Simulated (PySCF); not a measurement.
# Highest orbital energy against ionisation energy along the noble gases

Calculated with PySCF 2.14, no spin-orbit coupling. Each cell gives −ε(HOMO) / ΔSCF in eV; NIST values include spin-orbit coupling, (s) semi-empirical, (t) theoretical.

| species | UHF | LDA | PBE | PBE0 | r2SCAN | NIST (lowest levels) |
| --- | --- | --- | --- | --- | --- | --- |
| Ne⁺ (aug-cc-pCVTZ-DK with one added diffuse shell each of s, p, d, f type, spin-free X2C) | 42.077 / 39.239 | 31.242 / 41.416 | 31.245 / 41.132 | 34.219 / 40.990 | 32.025 / 41.119 | 40.963 |
| Ar⁺ (aug-cc-pCVTZ-DK with one added diffuse shell each of s, p, d, f type, spin-free X2C) | 27.616 / 26.352 | 21.581 / 27.810 | 21.539 / 27.589 | 23.331 / 27.598 | 21.982 / 27.658 | 27.630 |
| Xe⁺ (aug-cc-pwCVTZ-DK3 with one added diffuse shell each of s, p, d, f type, spin-free X2C) | 20.884 / 20.066 | 16.767 / 21.388 | 16.601 / 21.065 | 17.936 / 21.111 | 16.937 / 21.106 | 20.975 (s) |
| Rn⁺ (aug-cc-pwCVTZ-DK3 with one added diffuse shell each of s, d, f type, spin-free X2C) | 19.586 / 18.837 | 15.818 / 20.177 | 15.611 / 19.825 | 16.862 / 19.865 | 15.916 / 19.810 | 18.99 ± 0.06 (t) |

Problem. How far is −ε(HOMO) from ΔSCF on average for each method, and why?

Solution. UHF 1.42 eV; LDA -6.35 eV; PBE -6.15 eV; PBE0 -4.30 eV; r2SCAN -5.71 eV. Hartree-Fock orbital energies lack relaxation and so exceed the ΔSCF value; semilocal functionals have convex E(N) from self-interaction, so their HOMO lies far too high; exact exchange moves hybrids part of the way back.
